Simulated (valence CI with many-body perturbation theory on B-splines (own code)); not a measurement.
Ra⁷⁴⁺: what the settings do

Calculated by relativistic CI+MBPT: four valence electrons over a frozen Dirac-Fock core [Ne], a basis of 6 s, 6 p, 5 d, 3 f, 1 g functions for each j, with the one-electron correlation potential Σ1, the two-electron term Σ2, the three-electron term Σ3, Breit, model QED; selected CI, second order for the rest, scaled by the run's own slope (own B-spline code, finite nucleus).

The last digits are not significant, and no measured levels were compared; by estimate large intervals hold to a few tenths of a per cent, small ones and those within an open d or f shell to about a per cent.

The reference run has the lowest level (3s^2 3p1/2^2) J=0 and an ionisation energy of 10187.5 eV. Its largest variational space holds 9999 state functions.

Levels are named by their leading jj configuration (3d3/2^4 stands for four electrons in 3d with j = 3/2), which in mixed levels can hold well under half, so a name can repeat and another be missing.

Changed runs:
A. orbitals per symmetry with explicit Σ2 and valence Breit (the others get mean screening factors) 5 → 7
B. correlating orbitals by l 3 3 3 2 1 → 5 6 5 0 1
C. Breit term on → off; QED terms on → off
D. logarithmic knot step 0.27 → 1.1 (bad on purpose)

Excitation energies of the reference run in cm⁻¹, and shifts in cm⁻¹:

```
                 Level  Reference        A      B        C      D
(3s^2 3p1/2 3p3/2) J=1    6625340      +13   -486   +74116  +1305
(3s^2 3p1/2 3p3/2) J=2    6714700      +22    -62   +81426  +1297
(3s 3p1/2^2 3p3/2) J=2    8451270      +20   -407   +85343   -903
(3s 3p1/2^2 3p3/2) J=1    8701430     +8.3   +457   +83877   -538
(3s^2 3p1/2 3d3/2) J=2    8836680      +26  +1115  +106226   +808
(3s^2 3p1/2 3d3/2) J=1    9321010      +15  +2262   +95102   +422
(3s^2 3p1/2 3d5/2) J=2   10500500      +19  +1413  +127651   +799
(3s^2 3p1/2 3d5/2) J=3   10520800      +24  +1845  +139231   +824
(3s 3p1/2^2 3d3/2) J=1   10708700     +8.9  +1671  +101862  -1392
(3s 3p1/2^2 3d3/2) J=2   10786100      +15  +1922  +107345  -1395
(3s 3p1/2^2 3d5/2) J=3   12325700      +20  +1980  +140364  -1397
(3s 3p1/2^2 3d5/2) J=2   12468600      +13  +2504  +135661  -1406
Ionisation energy (eV)    10187.5  +0.0042  -0.15    +20.7   +0.1
```

Cost: 5 timed runs behind this took 8.1 to 9.4 s of wall time each (median 8.9 s), on one thread of Intel Xeon 6975P-C (Granite Rapids). The hosts were shared with other jobs, which can slow a run.
